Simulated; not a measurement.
Values are calculated unless marked as measured or tabulated.
Ni+, configuration [Ar] 3d8 4d1 (not the ground configuration). Code: a radial shooting solver on a logarithmic mesh with Libxc functionals. Model: scalar-relativistic Kohn-Sham, BP86, spin-polarised, spherical densities, finite nucleus; open shells are filled with parallel spins first; Fermi nuclear charge, rms radius 3.7757 fm.

Normalised radial functions P(r) = r R(r), r in bohr:

```
   r/bohr * 4d up (the largest magnitude, 0.454, reaches the edge; | marks zero)
   0.0037                             *
 0.005745                             *
  0.00892                             *
  0.01374                             *
  0.02133                             *
  0.03312                             *
  0.05102                             *
  0.07922                             |*
    0.123                             | *
    0.191                             |  *
   0.2942                             |     *
   0.4568                             |        *
   0.7093                             |        *
    1.093                             |   *
    1.696                        *    |
    2.634            *                |
     4.09  *                          |
      6.3     *                       |
    9.782                     *       |
    15.19                            *|
```

4d up: eigenvalue -4.508 eV, 1 radial node at r = 1.38 bohr, <r> = 5.36 bohr, 90 % of the charge inside 7.92 bohr.

Cost: the calculation behind this took 0.26 s (wall time) on one thread (processor not recorded).
